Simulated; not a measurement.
## CH3AlOSb−: where a starting geometry ends

The starting geometry of this gas-phase singlet was optimised with GFN2-xTB.

| atom | x (Å) | y (Å) | z (Å) |
| --- | --- | --- | --- |
| C | -0.2784 | 1.0695 | -1.5941 |
| Al | 0.0764 | -0.6905 | 1.1669 |
| O | -0.7149 | -1.8966 | 1.8289 |
| Sb | 1.2044 | 1.2446 | -0.0427 |
| H | -1.2824 | 1.1259 | -1.1846 |
| H | -0.1587 | 1.8772 | -2.3079 |
| H | -0.1837 | 0.1289 | -2.1279 |

Question: Predict what it relaxes into with B3LYP-D3(BJ)/def2-SVPD.

Answer: It keeps its bonds.

The energy falls by 0.18 eV over 12 steps:

```tsv
step	E − E(last) (eV)
1	0.177
2	0.034
3	0.009
5	0.000
6	0.000
7	0.000
8	0.000
10	0.000
11	0.000
12	0.000
```

Final geometry (Å):

```xyz
7

C    -0.3185    1.1095   -1.6797
Al    0.0704   -0.7695    1.2512
O    -0.5926   -2.0414    2.0586
Sb    1.1390    1.2023    0.0476
H    -1.3525    1.2816   -1.3547
H    -0.0275    1.9199   -2.3642
H    -0.2556    0.1566   -2.2203
```

Frequencies at the end are all real (lowest 84 cm⁻¹). Atoms past krypton carry core potentials, without spin–orbit terms. Run with an electronic-structure code, 48 s on 2 threads of Intel(R) Xeon(R) Platinum 8488C (Sapphire Rapids), on a shared host.
